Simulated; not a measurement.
Po+, configuration [Hg] 6p3.

Method: Dirac Kohn-Sham, PBE, spin-unpolarised, spherical densities, finite nucleus; open shells fill j = l - 1/2 first; Fermi nuclear charge, rms radius 5.5628 fm; computed with a radial shooting solver on a logarithmic mesh with Libxc functionals.

Energy parts (eV):
part                       energy
total                  -605184.78
kinetic                 710114.77
electron-nucleus      -1535596.11
Hartree                 231365.64
exchange-correlation    -11069.08

Orbitals (lengths in bohr, moments of r in powers of bohr; r(max) is where P^2 peaks):
orbital	occ.	eigenvalue (eV)	r(max)	small-component weight
1s1/2	2	-93042.61	0.009480	1.03e-01
2s1/2	2	-16784.68	0.05549	2.39e-02
2p1/2	2	-16142.58	0.04041	2.40e-02
2p3/2	4	-13686.48	0.04836	2.10e-02
3s1/2	2	-4078.928	0.1562	8.09e-03
3p1/2	2	-3786.491	0.1453	8.04e-03
3p3/2	4	-3234.688	0.1612	7.15e-03
3d3/2	4	-2753.994	0.1250	7.04e-03
3d5/2	6	-2637.455	0.1293	6.80e-03
4s1/2	2	-954.3800	0.3501	2.82e-03
4p1/2	2	-826.2610	0.3472	2.72e-03
4p3/2	4	-689.3714	0.3793	2.38e-03
4d3/2	4	-480.5975	0.3696	2.17e-03
4d5/2	6	-455.0503	0.3793	2.09e-03
4f5/2	6	-183.5543	0.3325	1.73e-03
5s1/2	2	-178.8555	0.7543	7.89e-04
4f7/2	8	-177.5767	0.3369	1.70e-03
5p1/2	2	-133.7122	0.7870	7.01e-04
5p3/2	4	-106.5933	0.8622	5.91e-04
5d3/2	4	-42.8931	0.9819	4.02e-04
5d5/2	6	-39.4518	1.011	3.77e-04
6s1/2	2	-24.3203	1.783	1.37e-04
6p1/2	2	-14.5773	2.064	9.27e-05
6p3/2	1	-11.8306	2.324	7.17e-05

The highest occupied level is 6p3/2 at -11.831 eV. Summed over all electrons, <r^2> = 61.32 bohr^2, which gives a Langevin (diamagnetic) susceptibility term of -48.6 x 10^-6 cm^3/mol. For comparison, the ionisation energy in NIST's Atomic Spectra Database is 19 eV (semi-empirical). In exact Kohn-Sham theory the highest level is minus the ionisation energy, but local and semilocal functionals leave it too shallow, through self-interaction and a potential that decays too fast; potentials with the right tail come closer. The density falls to 0.001 e/bohr^3 at r = 4.29 bohr.

Beside tabulated values, note that spin-unpolarised runs miss the spin-polarisation part of the exchange energy of open shells.

The calculation behind this needed 0.22 s of wall time on one thread (processor not recorded).
